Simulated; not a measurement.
**Molecular dynamics of Cl$_{3}$H$_{5}$Si$_{2}$**

Input:

```yaml
crystal:
  periodic: [false, false, false]
  atoms:
    - { symbol: Si, position_ang: [-0.615, -0.9483, 0.1041] }
    - { symbol: Cl, position_ang: [1.6585, -1.909, 0.4747] }
    - { symbol: Cl, position_ang: [-0.6901, -1.9711, -1.6387] }
    - { symbol: Cl, position_ang: [-1.1145, -1.8107, 1.8696] }
    - { symbol: H, position_ang: [-1.8718, -0.1855, -0.05] }
    - { symbol: H, position_ang: [0.941, -0.3294, 0.1809] }
    - { symbol: Si, position_ang: [0.4083, 1.4273, -0.1838] }
    - { symbol: H, position_ang: [0.2833, 2.0635, 1.1205] }
    - { symbol: H, position_ang: [1.6698, 1.7944, -0.8167] }
    - { symbol: H, position_ang: [-0.6694, 1.8688, -1.0606] }
magnetization:
  spin_polarized: true
basis:
  gaussian: { orbitals: STO-3G }
hamiltonian:
  xc: pbe0
  dispersion: d4
md:
  timestep: 0.5
  n_steps: 150
  ensemble: nve
  temperature: 300.0
  initial_velocities: maxwell_boltzmann
  seed: 629706
```

Run as:

```bash
$ dft run input.yaml --threads 1 --pin off --max-ram 2048MiB --backend cpu --events-out ev --progress --plain --runs-dir out
```

It starts from a rough guess of a transition structure, not a stationary point.

Output, in part (step lines, the closing report, with atoms numbered from 0):

```
md step     0: t =     0.00 fs  T =   300.0 K  F+E_penalty+E_count = -52795.20089195 eV  E_kin = 0.310224 eV  conserved = -52794.89066795 eV  (24 SCF iters)
md step     1: t =     0.50 fs  T =   315.0 K  F+E_penalty+E_count = -52795.21648491 eV  E_kin = 0.325716 eV  conserved = -52794.89076866 eV  (22 SCF iters)
md step     2: t =     1.00 fs  T =   328.8 K  F+E_penalty+E_count = -52795.23081233 eV  E_kin = 0.339969 eV  conserved = -52794.89084310 eV  (25 SCF iters)
md step     3: t =     1.50 fs  T =   340.2 K  F+E_penalty+E_count = -52795.24264208 eV  E_kin = 0.351766 eV  conserved = -52794.89087645 eV  (25 SCF iters)
md step     4: t =     2.00 fs  T =   348.6 K  F+E_penalty+E_count = -52795.25138459 eV  E_kin = 0.360523 eV  conserved = -52794.89086158 eV  (24 SCF iters)
md step     5: t =     2.50 fs  T =   354.3 K  F+E_penalty+E_count = -52795.25720418 eV  E_kin = 0.366402 eV  conserved = -52794.89080200 eV  (24 SCF iters)
md step     6: t =     3.00 fs  T =   358.1 K  F+E_penalty+E_count = -52795.26097099 eV  E_kin = 0.370261 eV  conserved = -52794.89070993 eV  (24 SCF iters)
[... lines left out ...]
Total energy: -52797.49421614 eV, -1940.2721250163 hartree
Atom 0 at    -1.539086    -0.626617    -0.025209 Å, force     0.448820     1.568842    -0.813798 eV/Å
Atom 1 at     2.514735    -1.922604     0.438711 Å, force    -3.414539    -0.770932     0.388301 eV/Å
Atom 2 at    -0.730914    -1.822877    -1.489012 Å, force     0.188032    -1.383989    -1.379511 eV/Å
Atom 3 at    -1.062397    -1.631589     1.699399 Å, force     0.048461    -1.116554     1.513943 eV/Å
Atom 4 at    -2.999268    -0.736602    -0.242632 Å, force     0.604896     0.542899     0.283586 eV/Å
Atom 5 at     1.057914    -2.216273     0.597387 Å, force     3.304207     0.675690    -0.239314 eV/Å
Atom 6 at     0.255215     0.879496    -0.022683 Å, force    -0.812255     0.442801     0.347020 eV/Å
Atom 7 at    -0.177523     2.269463    -0.066999 Å, force     0.127912    -0.274469    -0.143899 eV/Å
Atom 8 at     0.795322     0.616048     1.308701 Å, force     0.086513     0.157457    -0.534950 eV/Å
Atom 9 at     1.179055     0.545927    -1.121500 Å, force    -0.582046     0.158254     0.578623 eV/Å
Dipole moment:    -0.687348     0.782791    -0.051269 e Å
```

The steps, from the saved trajectory:

```
time (fs)  T (K)  potential energy less start (eV)  conserved less start (meV/atom)
      0.0    300                             0.000                             0.00
      2.5    354                            -0.056                            -0.01
      5.0    381                            -0.084                             0.03
      7.5    503                            -0.209                             0.04
     10.0    789                            -0.506                            -0.02
     12.5    996                            -0.721                            -0.14
     15.0   1359                            -1.097                            -0.16
     17.5   1696                            -1.446                            -0.15
     20.0   1729                            -1.477                             0.04
     22.5   2115                            -1.879                            -0.25
     25.0   2077                            -1.836                             0.11
     27.5   2214                            -1.983                            -0.40
     30.0   1896                            -1.650                             0.05
     32.5   1915                            -1.670                             0.02
     35.0   2216                            -1.984                            -0.34
     37.5   2250                            -2.015                             0.09
     40.0   2482                            -2.259                            -0.23
     42.5   2352                            -2.121                             0.10
     45.0   2739                            -2.525                            -0.27
     47.5   2668                            -2.448                             0.13
     50.0   2791                            -2.580                            -0.39
     52.5   2453                            -2.227                             0.02
     55.0   2368                            -2.138                             0.02
     57.5   2523                            -2.303                            -0.37
     60.0   2277                            -2.043                             0.09
     62.5   2227                            -1.995                            -0.19
     65.0   1951                            -1.706                             0.12
     67.5   2313                            -2.084                            -0.19
     70.0   2436                            -2.208                             0.08
     72.5   2666                            -2.450                            -0.35
     75.0   2517                            -2.293                            -0.03
```

The run went to its last step. The conserved energy stayed within 0.41 meV per atom of its start (net change -0.034 meV per atom), so the integration is sound. The system heated up, since it started high on the potential surface and ran downhill. A run of 0.075 ps of so small a system gives no equilibrium averages. The orbitals stay closed-shell, which can raise the energy where a bond breaks towards radicals; this wasn't checked here. Limits of this set-up: minimal basis.

The step under study would form Si1–Si7, Cl2–H6 and break Si1–Cl2, H6–Si7. These pairs go: Si1–Si7 2.60 → 2.34 Å, Cl2–H6 1.76 → 1.49 Å, Si1–Cl2 2.50 → 4.28 Å, H6–Si7 1.87 → 3.26 Å. In the last frame they stand as after the step (other bonds may differ from the relaxed reactants and products). Also parted: Si1–H6 1.68 → 3.11 Å. It ends as Cl2H4Si2 + ClH. Pairs count as bonded within 1.25 times the sum of covalent radii (0.12 Å more for H–H).

Last frame:

```xyz
10
Properties=species:S:1:pos:R:3
Si -1.539 -0.627 -0.025
Cl 2.515 -1.923 0.439
Cl -0.731 -1.823 -1.489
Cl -1.062 -1.632 1.699
H -2.999 -0.737 -0.243
H 1.058 -2.216 0.597
Si 0.255 0.879 -0.023
H -0.177 2.269 -0.067
H 0.795 0.616 1.309
H 1.179 0.546 -1.121
```

Time of the run: 3.9 min on 1 thread of AMD EPYC 9R45 (Zen 5), on a shared host, peak memory 0.22 GiB.
